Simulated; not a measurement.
Species: Ba+. Configuration: [Xe] 6p1 (not the ground configuration). Calculated with a radial shooting solver on a logarithmic mesh with Libxc functionals: Dirac Kohn-Sham, PBE, spin-unpolarised, spherical densities, point nucleus; open shells fill j = l - 1/2 first.

Normalised radial functions P(r) = r R(r) (large component), r in bohr:

```
   r/bohr * 4d5/2, o 5p3/2 (the largest magnitude, 1.23, reaches the edge; | marks zero, & curves that meet)
 0.004989                             &
 0.005808                             &
 0.006815                             &
 0.007934                             &
 0.009311                             *o
  0.01084                             *o
  0.01272                             *o
  0.01481                             *o
  0.01738                             *o
  0.02023                             * o
  0.02374                             |*o
  0.02764                             |* o
  0.03243                             |* o
  0.03776                             | * o
  0.04431                             | * o
  0.05158                             |  *o
  0.06053                             |   &
  0.07047                             |   o *
   0.0827                             |  o    *
  0.09627                             | o       *
    0.113                             o           *
   0.1315                           o |             *
   0.1543                         o   |              *
   0.1797                        o    |              *
   0.2109                       o     |             *
   0.2455                       o     |          *
   0.2881                          o  |    *
   0.3354                            *o
   0.3935                    *        |   o
   0.4581            *                |      o
   0.5376      *                      |        o
   0.6259   *                         |        o
   0.7345  *                          |     o
   0.8551    *                        |o
    1.003         *             o     |
    1.168              *  o           |
    1.371             o     *         |
    1.596           o           *     |
    1.873           o              *  |
     2.18             o             * |
    2.559                 o          *|
    2.979                     o       *
    3.495                        o    *
    4.069                          o  *
    4.775                            o*
    5.559                            o*
    6.524                             &
    7.595                             &
    8.912                             &
    10.38                             &
    12.18                             &
    14.17                             &
    16.63                             &
```

4d5/2: eigenvalue -95.231 eV, 1 radial node at r = 0.326 bohr, <r> = 0.805 bohr, 90 % of the charge inside 1.21 bohr. 5p3/2: eigenvalue -24.645 eV, 3 radial nodes at r = 0.113, 0.338, 0.868 bohr, <r> = 1.93 bohr, 90 % of the charge inside 2.82 bohr.

Cost: the calculation behind this took 0.14 s of wall time on one thread (processor not recorded).
